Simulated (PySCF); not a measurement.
Work out the structure from these simulated measurements.

Formula: C6H14OSi.

* NMR, other nuclei: isotropic shieldings of nuclei other than C and H, by class: 288 (1 O), 389 (1 Si) ppm [GIAO KT2/pcSseg-1]
* Valence photoelectron: vertical ionisation energy: 9.29 eV [ΔSCF CAM-B3LYP/def2-SVPD]
* Rotational structure: rotational constants A, B, C: 3.705, 1.002, 0.838 GHz [PBE0-D3(BJ)/def2-SVP]
* 13C NMR: chemical shifts (computed TMS as zero) by class: 78.5 (1 C), 60.5 (1 C), 37.2 (1 C), 36.1 (1 C), 23.0 (1 C), 19.2 (1 C) ppm [GIAO KT2/pcSseg-1]
* Dipole: 1.62 D [CAM-B3LYP/def2-SVPD]
* 1H NMR: chemical shifts (computed TMS as zero) by class: 4.10 (1 H), 3.85 (1 H), 3.58 (1 H), 3.34 (3 H), 2.59 (1 H), 2.05 (1 H), 1.25 (1 H), 1.23 (1 H), 1.18 (3 H), 0.92 (1 H) ppm [GIAO KT2/pcSseg-1]
* UV, strongest line: among the 10 lowest singlet transitions: S6 at 7.84 eV (158 nm, f = 0.044) [TDDFT CAM-B3LYP/def2-SVPD]

Gas-phase values; electronic properties from PySCF, density fitting. Levels stand in brackets. One conformer (not necessarily the lowest) at the PBE0-D3(BJ)/def2-SVP geometry, without solvent, vibrations or thermal averaging. NMR classes are plain means over equivalent atoms (diastereotopic ones count apart unless rotation or inversion swaps them), as if these changed places fast.

**Question.** Give a SMILES that accounts for the data.

**Answer.** Numbering: `[CH3:1][O:2][C@@H:3]1[CH2:4][CH2:5][C@@H:6]([CH3:7])[SiH2:8]1`. Its formula, C6H14OSi, gives 1 degree of unsaturation: 1 ring and 0 π bonds in the structure found. 6 carbons fall into 6 classes; from least to most shielded: ring sp3 carbon bound to oxygen [C3] (78.5 ppm), methoxy carbon [C1] (60.5 ppm), ring CH2 carbon [C5] (37.2 ppm), ring CH2 carbon [C4] (36.1 ppm), ring sp3 carbon bound to silicon [C6] (23.0 ppm), methyl carbon [C7] (19.2 ppm). Hydrogen classes from least to most shielded: 1 H on an SiH2 silicon, Si8 (4.10 ppm), 1 H on an SiH2 silicon, Si8 (3.85 ppm), 1 H on an sp3 carbon bound to oxygen, C3 (3.58 ppm), 3 H on a methoxy carbon, C1 (3.34 ppm, a mean of values up to 0.8 ppm apart in this geometry), 1 H on a ring CH2 carbon, C4 (2.59 ppm), 1 H on a ring CH2 carbon, C5 (2.05 ppm), 1 H on an sp3 carbon bound to silicon, C6 (1.25 ppm), 1 H on a ring CH2 carbon, C4 (1.23 ppm), 3 H on a methyl carbon, C7 (1.18 ppm, a mean of values up to 0.6 ppm apart in this geometry), 1 H on a ring CH2 carbon, C5 (0.92 ppm). The other shieldings belong to: 288 ppm, ether oxygen [O2]; 389 ppm, SiH2 silicon [Si8]. The first electron is taken from the HOMO, whose largest Löwdin shares are 0.38 on the ether oxygen, 0.13 on the sp3 carbon bound to oxygen, 0.09 on a ring CH2 carbon and 0.09 on the SiH2 silicon. The optimised geometry has point group C1 and is an asymmetric top. Structure: `CO[C@@H]1CC[C@@H](C)[SiH2]1`. Computed isomers that give other values at the same levels: `C=C(O[SiH3])C(C)(C)C` (rotational constant A: 2.959 GHz; this holds for the one conformer computed); `CC(C)OC1C[SiH2]C1` (rotational constant A: 4.243 GHz; this holds for the one conformer computed); `CC[C@H]1C[SiH2]CCO1` (rotational constant A: 3.197 GHz; this holds for the one conformer computed). The assignments are read from this structure; whether some other isomer fits the data as well wasn't checked. The mirror image fits equally.

Wall-clock times with 22 atoms in the input: KT2/pcSseg-1 NMR shielding, 58 s; PBE0-D3(BJ)/def2-SVP geometry optimisation (4 runs), 88 s to 5.3 min each; TDDFT CAM-B3LYP/def2-SVPD, 7 min. They ran on one thread of Arm Neoverse N1 (where recorded). This isn't a like-for-like benchmark. Some hosts were shared with other jobs.
